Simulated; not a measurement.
Species: Fl I. Configuration: [Rn] 5f14 6d10 7s2 7p2 (a chosen configuration; the ground configuration is not known). Calculated with a radial shooting solver on a logarithmic mesh with Libxc functionals: scalar-relativistic Kohn-Sham, PBE, spin-unpolarised, spherical densities, point nucleus.

Local quantities along the radius. ELF = 1/(1 + alpha^2) is the electron localisation function; alpha = (tau - tau_W)/tau_unif compares the Pauli kinetic energy density with that of the uniform gas. tau is taken from the large components.

```
   r/bohr * ELF (the largest magnitude, 1, reaches the edge; | marks zero)
0.0005166 |                                                      *
0.0006111 |                                                      *
0.0007172 |                                                      *
0.0008416 |                                                      *
0.0009955 |                                                      *
 0.001168 |                                                      *
 0.001371 |                                                      *
 0.001609 |                                                      *
 0.001903 |                                                      *
 0.002233 |                                                      *
 0.002621 |                                                      *
   0.0031 |                                                      *
 0.003638 |                                                     *
  0.00427 |                                                     *
 0.005051 |                                                    *
 0.005927 |                                                 *
 0.006956 |                                            *
 0.008162 |                                    *
 0.009656 |                          *
  0.01133 |                   *
   0.0133 |                 *
  0.01573 |                    *
  0.01846 |                           *
  0.02166 |                                   *
  0.02562 |                                        *
  0.03007 |                                         *
  0.03529 |                                     *
  0.04141 |                             *
  0.04899 |                    *
  0.05749 |                   *
  0.06746 |                          *
   0.0798 |                                  *
  0.09365 |                                     *
   0.1099 |                                *
     0.13 |                     *
   0.1526 |                  *
    0.179 |                            *
   0.2101 |                                    *
   0.2485 |                                    *
   0.2916 |                          *
   0.3422 |                *
   0.4049 |                     *
   0.4751 |                                 *
   0.5575 |                                  *
   0.6595 |                             *
    0.774 |                       *
   0.9083 |                        *
    1.066 |                            *
    1.261 |                              *
     1.48 |                             *
    1.736 |                           *
    2.054 |                        *
     2.41 |                     *
    2.829 |                 *
    3.346 |             *
    3.927 |           *
    4.608 |          *
    5.407 |        *
    6.397 |    *
    7.507 | *
    8.809 |*
    10.42 *
    12.23 *
```

On this mesh the ELF has minima near r = 0.013, 0.057, 0.15, 0.34, 0.77 bohr, which separate the shells, and maxima near 0.030 (0.76), 0.094 (0.69), 0.21 (0.68), 0.56 (0.64), 1.3 (0.56).

The run behind this took 0.21 s of wall time on one thread (processor not recorded).
